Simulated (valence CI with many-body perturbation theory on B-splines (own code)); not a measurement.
**A CI+MBPT run for Mt LIX**

Computed by valence CI with perturbative core correlation (CI+MBPT): five valence electrons over a frozen Dirac-Fock core [Kr] 4d10, radial functions for each j: 7 s, 7 p, 7 d, 7 f, 4 g, 2 h, with the one-electron correlation potential Σ1 (screened to all orders), the two-electron term Σ2, the three-electron term Σ3, Breit, model QED; selected single and double excitations, second order for the rest, scaled by the run's own slope (own B-spline code, finite nucleus).

Command, and the settings that its task file holds:

```sh
python run_cv.py task.json out
```

```
atom Mt  Z=109  mass_number=277  rms_radius_fm=6.0196
core [Kr] 4d10
valence 4f5
avg = 1
basis = M
beyond = 1
breit = 1
cap = 32000
capref = 2200
cscale = 1
de = 0.0
dress = 0
eps = 2e-08
extrap = 1
h = 0.27
hh = 1
l2 = 3
lcore = 6
maxit = 60
n2 = 5
natural = 1
nlev = 190
nno = [4, 4, 4, 5, 3, 2]
nroot = 40
nsp = [3, 3, 3, 2, 1, 0]
pt2 = 1
qed = 1
rpa = 1
s1 = 1
s2 = 1
s3 = 1
screen = 1
tol = 2e-05
whole = 1
```

(1) Roughly how long does this run take on one core of Intel(R) Xeon(R) Processor @ 2.30GHz, and how much memory?

Log. The first blocks belong to the next ion, which gives the ionisation energy. Fields: 2J, parity (1 odd), roots, reference size, generating configurations, candidates as configurations/state functions, variational space P, stored matrix elements, Davidson steps; e2 is the range of second-order energies in hartree. The first line gives the box (bohr), its intervals, the orbitals and the steps of their self-consistent field. Window is the range of levels sought, series limit the energy at which the first omitted orbital would enter, core excitation an estimate of the first excitation out of the core, left out the lowest levels not solved, and shifts from estimates the range by which levels moved from their first estimate, all in cm⁻¹.

```
rmax 2.5 intervals 56 orbitals 61 references ['4f5', '4f4 5s', '4f4 5p', '4f4 5d', '4f3 5s2'] scf 4 t 1.7
2J=8 par=0 roots 2 ref 59 generators 4 cand 2812/33428 P 341/3195 nnz 3.3e+06 it 5
2J=8 par=0 roots 2 ref 59 generators 5 cand 3384/44469 P 1326/14795 nnz 5.6e+07 it 6
   second order: generators 7 cand 4169/64847 e2 -0.00009 -0.00002
2J=4 par=0 roots 2 ref 52 generators 3 cand 2812/26579 P 407/3179 nnz 3.3e+06 it 5
2J=4 par=0 roots 2 ref 52 generators 4 cand 2418/23452 P 1359/12639 nnz 4.1e+07 it 6
   second order: generators 6 cand 3266/38597 e2 -0.00007 -0.00002
2J=0 par=0 roots 2 ref 14 generators 3 cand 2764/6303 P 1350/3199 nnz 2.2e+06 it 4
2J=0 par=0 roots 2 ref 14 generators 3 cand 1424/3118 P 2158/4993 nnz 4.9e+06 it 4
   second order: generators 7 cand 4127/13014 e2 -0.00002 -0.00001
reference levels 1994, estimated 198, window 1496200 1/cm; series limit 17225739, core excitation 3298469
2J=5 par=1 roots 27 ref 114 generators 6 cand 3648/94134 P 197/6372 nnz 1e+07 it 8
2J=5 par=1 roots 27 ref 114 generators 6 cand 3559/90367 P 852/25271 nnz 1.3e+08 it 8
   second order: generators 7 cand 4704/198762 e2 -0.00318 -0.00158
2J=7 par=1 roots 30 ref 125 generators 5 cand 3649/107990 P 162/6382 nnz 1.1e+07 it 7
2J=7 par=1 roots 30 ref 125 generators 5 cand 3579/104219 P 619/24238 nnz 1.3e+08 it 8
   second order: generators 6 cand 4922/209432 e2 -0.00405 -0.00255
2J=3 par=1 roots 21 ref 88 generators 5 cand 3636/69361 P 250/6357 nnz 9.2e+06 it 7
2J=3 par=1 roots 21 ref 88 generators 5 cand 3505/65591 P 1191/26546 nnz 1.4e+08 it 9
   second order: generators 5 cand 2564/45402 e2 -0.00152 -0.00098
2J=1 par=1 roots 10 ref 47 generators 4 cand 3549/35833 P 444/6400 nnz 9.4e+06 it 5
2J=1 par=1 roots 10 ref 47 generators 4 cand 3280/31969 P 2381/26496 nnz 1.3e+08 it 8
   second order: generators 4 cand 1343/11873 e2 -0.00012 -0.00008
2J=15 par=1 roots 16 ref 59 generators 5 cand 3468/71504 P 184/6369 nnz 1.1e+07 it 5
2J=15 par=1 roots 16 ref 59 generators 5 cand 3383/67683 P 922/24604 nnz 1.3e+08 it 8
   second order: generators 5 cand 2645/49448 e2 -0.00218 -0.00131
2J=9 par=1 roots 29 ref 121 generators 5 cand 3670/110588 P 157/6392 nnz 1.1e+07 it 8
2J=9 par=1 roots 29 ref 121 generators 5 cand 3598/106784 P 576/23801 nnz 1.2e+08 it 8
   second order: generators 5 cand 3179/89375 e2 -0.00432 -0.00260
2J=11 par=1 roots 26 ref 106 generators 5 cand 3649/103471 P 149/6398 nnz 1.1e+07 it 7
...
2J=21 par=1 roots 3 ref 9 generators 3 cand 2249/18662 P 1951/21138 nnz 9.9e+07 it 5
   second order: generators 3 cand 729/3903 e2 -0.00002 -0.00002
2J=19 par=1 roots 5 ref 20 generators 3 cand 2997/36215 P 275/6363 nnz 1.1e+07 it 5
2J=19 par=1 roots 5 ref 20 generators 3 cand 2835/32370 P 1659/24320 nnz 1.3e+08 it 7
   second order: generators 3 cand 1451/14413 e2 -0.00024 -0.00014
2J=23 par=1 roots 1 ref 3 generators 1 cand 1784/12183 P 714/6322 nnz 1.2e+07 it 4
2J=23 par=1 roots 1 ref 3 generators 1 cand 1283/8361 P 1318/10657 nnz 3e+07 it 4
   second order: generators 1 cand 679/4026 e2 -0.00002 -0.00002
left out: unestimated 5185217, estimated 1672664, shifts from estimates -585 to 653
operators 4.5
```

The Davidson iterations converged.

No measured spectrum was set against this ion. As an estimate, large intervals hold to a few tenths of a per cent, small ones and those within an open d or f shell to about a per cent. Among the levels kept, up to 960 cm⁻¹ of a level comes from second order outside the variational space, and about a tenth of that is noise between levels of different J, which matters for small intervals. Only levels of the ground parity were solved; by the run's estimate the other parity begins above the list, which can be wrong where configurations are misplaced. The start configuration was taken from a lighter ion of the sequence.

```
Valence energy                            : -697.5488 hartree
Ionisation energy                         : 3596.1 eV
Reference configurations for the orbitals : 4f5, 4f4 5s, 4f4 5p, 4f4 5d, 4f3 5s2
Radial orbitals                           : 61
Box radius                                : 2.531 bohr
Largest variational space                 : 26546
Lowest levels                             : (4f5/2^5) J=5/2 0, (4f5/2^4 4f7/2) J=7/2 [a] 258370, (4f5/2^4 4f7/2) J=5/2 [a] 272000, (4f5/2^4 4f7/2) J=3/2 [a] 280520, (4f5/2^4 4f7/2) J=1/2 300930, (4f5/2^4 4f7/2) J=15/2 305340, (4f5/2^4 4f7/2) J=9/2 [a] 317700, (4f5/2^4 4f7/2) J=11/2 [a] 330620, (4f5/2^4 4f7/2) J=13/2 337070, (4f5/2^4 4f7/2) J=7/2 [b] 357530, (4f5/2^4 4f7/2) J=9/2 [b] 383040, (4f5/2^4 4f7/2) J=5/2 [b] 400800, (4f5/2^4 4f7/2) J=11/2 [b] 414890, (4f5/2^4 4f7/2) J=3/2 [b] 422740 cm⁻¹
```

Levels are named by their leading jj configuration (3d3/2^4 stands for four electrons in 3d with j = 3/2), which in mixed levels can hold well under half, so a name can repeat and another be missing. Letters in brackets count levels of one name in rising energy.

## Answers

(1) 6 min on 1 thread of Intel(R) Xeon(R) Processor @ 2.30GHz, with other jobs on the host, peak memory 1.4 GiB.
